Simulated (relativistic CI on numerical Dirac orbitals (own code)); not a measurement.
**Line list: Electric-dipole lines, Pa XXXVI**

Calculated at this level of theory: Dirac-Coulomb-Breit CI, separate exchange-only KLI orbitals for each configuration, model QED (radiative potential, 1s self-energy scaled to tabulated hydrogen-like ionisation energies), unscaled Slater integrals (own radial code, finite nucleus).

Configurations in the expansion (outside the closed core [Ar] 3d10): 4s2.4p6.4d10.4f10, 4s2.4p6.4d9.4f11, 4s2.4p6.4d10.4f9.5s, 4s2.4p6.4d8.4f12, 4s2.4p6.4d10.4f8.5s2, 4s2.4p6.4d10.4f9.5p, 4s2.4p6.4d10.4f8.5s.5p, 4s2.4p5.4d10.4f11, 4s2.4p6.4d9.4f10.5s, 4s.4p6.4d10.4f11, 4s2.4p4.4d10.4f12, 4s2.4p6.4d10.4f9.6s, 4p6.4d10.4f12, 4s.4p6.4d9.4f12, 4s.4p5.4d10.4f12, 4p6.4d10.4f11.5s. Levels of other configurations are missing.

```tsv
λ vac (Å)	Lower	Upper	A (s⁻¹)	log gf	S velocity/length
50.421	4s2.4p6.4d10.4f10 5I_8 [1]	4s2.4p6.4d10.4f9.5s 5I°_8 [210]	1.30e+06	-5.07	0.43
51.037	4s2.4p6.4d10.4f10 3M_10 [21]	4s2.4p6.4d10.4f9.5s 3M°_10 [366]	3.12e+06	-4.59	2.08
51.212	4s2.4p6.4d10.4f10 5I_8 [1]	4s2.4p6.4d10.4f9.5s 5K°_9 [179]	7.39e+05	-5.26	0.46
53.891	4s2.4p6.4d10.4f10 3I_7 [18]	4s2.4p6.4d10.4f9.5s 1L°_8 [241]	2.37e+06	-4.76	0.22
54.568	4s2.4p6.4d10.4f10 3K_6 [22]	4s2.4p6.4d10.4f9.5s 5K°_7 [238]	3.55e+06	-4.62	0.25
54.855	4s2.4p6.4d10.4f10 3K_6 [22]	4s2.4p6.4d10.4f9.5s 5G°_6 [221]	3.52e+06	-4.68	0.72
56.156	4s2.4p6.4d10.4f10 5F_5 [10]	4s2.4p6.4d10.4f9.5s 3I°_5 [147]	3.00e+06	-4.81	0.82
56.920	4s2.4p6.4d10.4f10 3D_2 [3]	4s2.4p6.4d10.4f9.5s 3P°_2 [114]	3.36e+06	-5.09	0.26
56.929	4s2.4p6.4d10.4f10 3G_5 [2]	4s2.4p6.4d10.4f9.5s 3G°_5 [113]	5.70e+06	-4.52	1.40
57.067	4s2.4p6.4d10.4f10 1N_10 [62]	4s2.4p6.4d10.4f9.5s 3M°_10 [279]	5.39e+06	-4.26	0.95
57.140	4s2.4p6.4d10.4f10 3F_4 [7]	4s2.4p6.4d10.4f9.5s 3D°_3 [119]	6.30e+06	-4.67	1.23
57.352	4s2.4p6.4d10.4f10 5I_8 [1]	4s2.4p6.4d10.4f9.5s 7H°_8 [108]	1.13e+06	-5.02	1.10
57.405	4s2.4p6.4d10.4f10 3L_9 [16]	4s2.4p6.4d10.4f9.5s 3M°_10 [138]	2.55e+06	-4.58	0.22
58.144	4s2.4p6.4d10.4f10 3M_10 [21]	4s2.4p6.4d10.4f9.5s 3M°_10 [138]	3.69e+06	-4.41	0.39
58.235	4s2.4p6.4d10.4f10 1N_10 [62]	4s2.4p6.4d10.4f9.5s 1O°_11 [243]	4.48e+06	-4.28	0.29
58.399	4s2.4p6.4d10.4f10 3F_4 [7]	4s2.4p6.4d10.4f9.5s 3G°_5 [113]	3.39e+06	-4.72	1.45
58.688	4s2.4p6.4d10.4f10 3F_4 [7]	4s2.4p6.4d10.4f9.5s 3F°_4 [112]	2.79e+06	-4.89	2.69
58.999	4s2.4p6.4d10.4f10 3H_5 [41]	4s2.4p6.4d10.4f9.5s 3F°_4 [161]	7.24e+06	-4.47	1.07
60.336	4s2.4p6.4d10.4f10 5G_6 [12]	4s2.4p6.4d10.4f9.5s 5G°_6 [111]	2.09e+06	-4.83	1.90
60.514	4s2.4p6.4d10.4f10 5G_6 [12]	4s2.4p6.4d10.4f9.5s 5F°_5 [110]	5.45e+06	-4.48	0.31
```

Terms are leading LS components. Brackets give the number of a level in order of energy, since labels repeat. The list gives strong lines, with weight on those to low levels, among the lowest 400 of 9491 levels, so that lines to higher ones, which can be the strongest, are missing. Levels whose partners in the same complex of configurations lie outside the list can be far off, and so can their lines. Rates are taken at the computed energies, electric ones in the length gauge. A velocity-to-length ratio far from 1 marks an uncertain rate.

At this charge energies of transitions that change n are usually good to better than 1 %, and those within a shell (Δn = 0) to a few per cent. Terms inside the open d or f shell come out 10 to 20 % too wide with unscaled integrals.

LS names give the leading component of a level, which can be under half, so a name can repeat, a term be missing and a line seem to break the LS rules.

Timing: the run behind this needed 15 s of wall time on one thread (processor not recorded).
